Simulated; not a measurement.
`FC(F)[O][ZnH]` + H₂ → `[ZnH2]` + `OC(F)F` at 400 K and 1 bar (hydrogenolysis of a Zn–O bond).

Program: an electronic-structure code. Geometries: PBE0-D4/def2-TZVP. ΔE: electronic, gas phase. CCSD(T)/CBS is the MP2 limit (def2-TZVPP, def2-QZVPP) plus CCSD(T) − MP2 in def2-TZVPP, frozen cores. This one scheme is used for every species. Scalar relativity is left out up to krypton. Each species was taken in one conformer, which may not be the lowest.

```tsv
species	CCSD(T)/CBS energy (Eh)	H − E (kJ/mol)	S (J/(mol·K))
`FC(F)[O][ZnH]`	-2092.41029	114.2	369.3
H₂	-1.17544	38.0	139.0
`[ZnH2]`	-1779.54550	43.9	212.3
`OC(F)F`	-314.01610	117.8	293.0
```

H − E and S are ideal-gas, rigid-rotor, harmonic terms from PBE0-D4/def2-TZVP, for one conformer and one mirror image of each species. The MP2-based limit puts H₂ 0.8 mEh under its directly extrapolated value; such offsets cancel only in part. 1 Eh = 2625.50 kJ/mol, R = 8.31446 J/(mol·K).

By hand: ΔE, ΔH, ΔS and ΔG.

ΔE = (-1779.54550) + (-314.01610) − (-2092.41029) − (-1.17544) = 0.02413 Eh = 63.4 kJ/mol. Δ(H − E) = 43.9 + 117.8 − 114.2 − 38.0 = 9.5, so ΔH = 72.9 kJ/mol. ΔS = 212.3 + 293.0 − 369.3 − 139.0 = -3.0 J/(mol·K). ΔG = 72.9 − 400 × (-3.0)/1000 = 74.1 kJ/mol.

By hand: the equilibrium constant, and the temperature at which ΔG would vanish if ΔH and ΔS stayed fixed.

log₁₀ K = −ΔG/(RT ln 10) = -9.7. ΔH and −TΔS have one sign here, so there is no such temperature. One of them is within its doubt of zero, so this could turn.

The number of gas molecules stays the same, so ΔS is small and ΔH decides. A doubt of 5 kJ/mol in ΔE shifts log₁₀ K by 0.7 here. Other conformers and mirror images would add mixing entropy, several J/(mol·K) or more a flexible species. Modes under 60 cm⁻¹, often nearly free rotors, make the harmonic entropy too high. These are equilibria of isolated gas molecules and say nothing of rates. Largest T1 diagnostic: 0.016 (customary marks: 0.02 for closed shells, 0.045 for open ones).

Wall-clock times of runs on species here (2 to 7 atoms): CCSD(T)/def2-QZVPP single point, 0.15 s on 2 threads; PBE0-D4/def2-TZVPP single point (4 runs), 0.05 to 4.7 s each on 2 to 4 threads; MP2/def2-QZVPP single point, 7.5 s on 2 threads; PBE0-D4/def2-TZVP relaxation (4 runs), 0.15 to 49 s each on 2 to 4 threads; CCSD(T)/def2-TZVPP single point (2 runs), 0.1 to 18 s each on 2 threads; PBE0-D4/def2-TZVP vibrational analysis (4 runs), 0.15 s to 2.5 min each on 2 to 4 threads. The processor was Arm Neoverse N1 (where recorded). Some hosts were shared, so the times are rough. The program was a development build.
